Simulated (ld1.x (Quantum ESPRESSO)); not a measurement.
# Scattering properties, TM potential for uranium (U)

| Property | Result |
| --- | --- |
| Element | U (Z = 92) |
| Generator | ld1.x (Quantum ESPRESSO) 7.5 |
| Type | norm-conserving Troullier–Martins (Kleinman–Bylander form) |
| Functional | PBEsol |
| Relativity | scalar-relativistic |
| Frozen core | [Xe] 4f14 5d10 6s2 |
| Valence charge | 12 |
| Reference configuration | 5f3 6p6 6d1 7s2 7p0 |
| Partial waves | 6p (bound): rc 1.75 bohr; 6d (bound): rc 2.35 bohr; 5f (bound): rc 1.95 bohr; 7s (bound): rc 3.35 bohr |
| Local potential | the s channel |
| Core correction | Bessel-smoothed model core, default radius (core density twice the valence density) |

The phase is arctan(r·u′/u) with u = r·R(r), unwrapped; energies in Ry, scanned from -4 to 5 Ry. A pole is an energy at which the radial function vanishes at the test radius. The pseudo phase is shifted by a multiple of π to meet the all-electron one at the reference energy, and phase errors are pseudo minus all-electron; the curves can meet again beyond the range given. Levels narrower than the energy grid can be missing from the lists of poles.

```tsv
channel	radius (bohr)	reference energy (Ry)	poles, all-electron	poles, pseudo	unbroken range about the reference energy with phases within 0.05 rad	phase error 1 Ry above the reference energy (rad)
s	3.66	-0.31	-3.51, 0.95	0.84, 3.59	-3.5 to 1.4	-0.017
p	3.66	-1.71	-1.65, 2.15	-1.65, 3.14	below -0.4	+0.025
d	3.66	-0.17	0.30, 4.06	0.32	below 1.1	+0.024
f	3.66	-0.25	-0.20, 2.53	-0.20, 3.89	below 0.3	+0.224
```

Phases in the s channel:

| E (Ry) | all-electron | pseudo |
| --- | --- | --- |
| -4.00 | 1.417 | -1.721 |
| -3.76 | 1.405 | -1.727 |
| -3.52 | -1.472 | -1.734 |
| -3.28 | -1.730 | -1.741 |
| -3.04 | -1.743 | -1.750 |
| -2.80 | -1.755 | -1.760 |
| -2.56 | -1.767 | -1.771 |
| -2.32 | -1.782 | -1.786 |
| -2.08 | -1.799 | -1.803 |
| -1.84 | -1.822 | -1.826 |
| -1.60 | -1.852 | -1.856 |
| -1.36 | -1.894 | -1.898 |
| -1.12 | -1.959 | -1.963 |
| -0.88 | -2.072 | -2.077 |
| -0.64 | -2.314 | -2.318 |
| -0.40 | -2.966 | -2.967 |
| -0.16 | -3.935 | -3.938 |
| 0.08 | -4.360 | -4.367 |
| 0.32 | -4.533 | -4.543 |
| 0.56 | -4.625 | -4.639 |
| 0.80 | -4.684 | -4.704 |
| 1.04 | -4.728 | -4.757 |
| 1.28 | -4.765 | -4.808 |
| 1.52 | -4.800 | -4.868 |
| 1.76 | -4.836 | -4.958 |
| 2.00 | -4.877 | -5.150 |
| 2.24 | -4.930 | -5.902 |
| 2.48 | -5.008 | -7.263 |
| 2.72 | -5.141 | -7.601 |
| 2.96 | -5.431 | -7.721 |
| 3.20 | -6.184 | -7.786 |
| 3.44 | -7.061 | -7.830 |
| 3.68 | -7.420 | -7.867 |
| 3.92 | -7.573 | -7.901 |
| 4.16 | -7.656 | -7.939 |
| 4.40 | -7.708 | -7.988 |
| 4.64 | -7.745 | -8.064 |
| 4.88 | -7.772 | -8.226 |

The run behind this took 2 s (wall time) on one thread (processor not recorded).
